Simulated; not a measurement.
Values are calculated unless marked as measured or tabulated.
Correlation energies from several functionals, in hartree. Species: Os3+ [Xe] 4f14 5d5; Og [Rn] 5f14 6d10 7s2 7p6; Cu+ [Ar] 3d10; Be+ [He] 2s1. Code: a radial shooting solver on a logarithmic mesh with Libxc functionals. Model: non-relativistic Kohn-Sham, LDA (Slater exchange, Perdew-Wang correlation), spin-polarised, spherical densities, point nucleus. Every spin shell is full or empty, so the densities are truly spherical. Functionals are evaluated on that one density, not self-consistently.

functional,Os3+,Og,Cu+,Be+
PW92,-7.6541,-12.886,-2.5134,-0.17228
VWN5,-7.6865,-12.934,-2.5254,-0.17312
OP (B88),-3.8817,-6.4985,-1.3064,-0.068420
TPSS,-4.4658,-7.8512,-1.3284,-0.051880
revTPSS,-4.5013,-7.9058,-1.3494,-0.054803
SCAN,-4.5050,-7.9100,-1.3411,-0.050331
r2SCAN,-4.5193,-7.9142,-1.3479,-0.050397
B95,-5.5513,-9.8551,-1.5846,-0.061788

Run times: 4 timed runs behind this took 0.09 to 0.31 s of wall time each, on one thread (processor not recorded).
